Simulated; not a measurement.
Ionisation ladder of ytterbium, from Yb I to Yb XXII. Each ion is in the ground configuration listed by NIST, and IE = E(next ion) - E(this ion). All-electron calculation, non-relativistic Kohn-Sham, TPSS, spin-polarised, spherical densities, point nucleus; open shells are filled with parallel spins first (spin-orbit coupling, left out, can overturn this in heavy ions); meta-GGA in the generalised Kohn-Sham scheme; relativity is left out, which matters for an element this heavy. Program: a radial shooting solver on a logarithmic mesh with Libxc functionals.

species,configuration,E (hartree),"IE, Delta-SCF (eV)",-e(HOMO) (eV),HOMO,<r> HOMO (bohr),"IE, NIST (eV)",kind,error (eV)
Yb I,[Xe] 4f14 6s2,-13395.1485,5.704,3.596,6s,4.30,6.254,exp.,-0.550
Yb II,[Xe] 4f14 6s1,-13394.9389,11.143,8.736,6s up,3.84,12.179,exp.,-1.036
Yb III,[Xe] 4f14,-13394.5294,30.626,21.313,4f,0.743,25.05,semi-emp.,+5.573
Yb IV,[Xe] 4f13,-13393.4039,50.986,40.396,4f down,0.706,43.61,semi-emp.,+7.376
Yb V,[Xe] 4f12,-13391.5302,78.870,61.952,4f down,0.677,-,,-
Yb VI,[Kr] 4d10 4f12 5s2 5p5,-13388.6318,93.904,79.195,4f down,0.668,99,theory,-5.096
Yb VII,[Kr] 4d10 4f12 5s2 5p4,-13385.1809,109.12,97.117,4f down,0.660,117,theory,-7.9
Yb VIII,[Kr] 4d10 4f12 5s2 5p3,-13381.1709,130.08,115.63,4f down,0.651,135,theory,-4.9
Yb IX,[Kr] 4d10 4f12 5s2 5p2,-13376.3906,146.73,135.36,4f down,0.646,163,theory,-16.3
Yb X,[Kr] 4d10 4f12 5s2 5p1,-13370.9986,163.47,155.10,5p up,1.25,182,theory,-18.5
Yb XI,[Kr] 4d10 4f12 5s2,-13364.9911,191.11,176.58,4f down,0.636,209,theory,-17.9
Yb XII,[Kr] 4d10 4f11 5s2,-13357.9680,221.19,205.90,4f down,0.618,244,theory,-22.8
Yb XIII,[Kr] 4d10 4f10 5s2,-13349.8395,249.47,236.72,4f down,0.601,279,theory,-29.5
Yb XIV,[Kr] 4d10 4f10 5s1,-13340.6717,272.96,260.05,4f down,0.594,301,theory,-28.0
Yb XV,[Kr] 4d10 4f10,-13330.6405,301.22,284.47,4f down,0.590,324,theory,-22.8
Yb XVI,[Kr] 4d10 4f9,-13319.5709,335.59,318.19,4f down,0.576,360,theory,-24.4
Yb XVII,[Kr] 4d10 4f8,-13307.2384,371.19,353.19,4f down,0.563,396,theory,-24.8
Yb XVIII,[Kr] 4d10 4f7,-13293.5973,418.15,399.10,4f up,0.545,431,theory,-12.8
Yb XIX,[Kr] 4d10 4f6,-13278.2305,457.06,437.41,4f up,0.534,469,theory,-11.9
Yb XX,[Kr] 4d10 4f5,-13261.4339,497.13,476.90,4f up,0.524,505,theory,-7.9
Yb XXI,[Kr] 4d10 4f4,-13243.1648,538.33,517.54,4f up,0.514,540,theory,-1.7
Yb XXII,[Kr] 4d10 4f3,-13223.3817,580.61,559.29,4f up,0.504,580,theory,+0.6

Reference values: NIST Atomic Spectra Database (exp. = measured, semi-emp. = semi-empirical, theory = theoretical value adopted there). Errors are taken from the NIST values before rounding. The ionisation energy per charge of the ion left behind rises most, in proportion, at Yb III ([Xe] 4f14), from 5.571 to 10.209 eV. Against the entries that are not theoretical the mean signed error is +5.5 % and the largest +22.2 %. Relativity is left out here, which matters for elements this heavy. Open shells are spherical and high-spin; term and fine-structure splittings are not resolved. No tabulated value is given for the 4+ ions of Nd, Pm and Eu to Yb, where it belongs to another shell than the one emptied here.

Time and hardware: 23 timed runs behind this needed 0.14 to 0.24 s of wall time each (median 0.17 s), on one thread (processor not recorded).
